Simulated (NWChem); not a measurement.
System: C$_{3}$H$_{2}$F$_{2}$O$_{2}$; SMILES C=C1OC(F)(F)O1

```xyz
9

C      0.0000     0.0000     2.4785
C      0.0000     0.0000     1.1601
O      1.0095     0.0000     0.2255
C      0.0000     0.0000    -0.7281
F      0.0000     1.0654    -1.5000
F      0.0000    -1.0654    -1.5000
O     -1.0095     0.0000     0.2255
H      0.9465     0.0000     3.0162
H     -0.9465     0.0000     3.0162
```
Atoms are numbered in this order, from 1.

Results from NWChem. Pople sets run with spherical d functions. Coordinates come from a PBE0/def2-SVP optimisation. B3LYP is NWChem's, with the RPA form of VWN correlation. GIAO values for the isolated, static molecule; σ is the absolute isotropic shielding, δ = σ(reference) − σ with the isolated reference molecule computed at the same levels (13C: tetramethylsilane, 19F: trichlorofluoromethane, 1H: tetramethylsilane, 17O: water).

| level | δ C1 (ppm) | δ C2 (ppm) | δ O3 (ppm) | δ C4 (ppm) | δ F5 (ppm) | δ H8 (ppm) |
|---|---|---|---|---|---|---|
| Hartree-Fock/6-31G* | 64.5 | 149.9 | 148.2 | 106.5 | -33.7 | 3.97 |
| B3LYP/6-31G* | 57.0 | 147.0 | 172.9 | 119.4 | -75.7 | 3.45 |
| PBE/pcSseg-1 | (withheld) | (withheld) | (withheld) | (withheld) | (withheld) | (withheld) |

Problem. What belongs in the gaps?

Solution. 
- PBE/pcSseg-1, δ C1 (ppm): 60.1
- PBE/pcSseg-1, δ C2 (ppm): 161.9
- PBE/pcSseg-1, δ O3 (ppm): 226.8
- PBE/pcSseg-1, δ C4 (ppm): 131.2
- PBE/pcSseg-1, δ F5 (ppm): -91.0
- PBE/pcSseg-1, δ H8 (ppm): 3.86
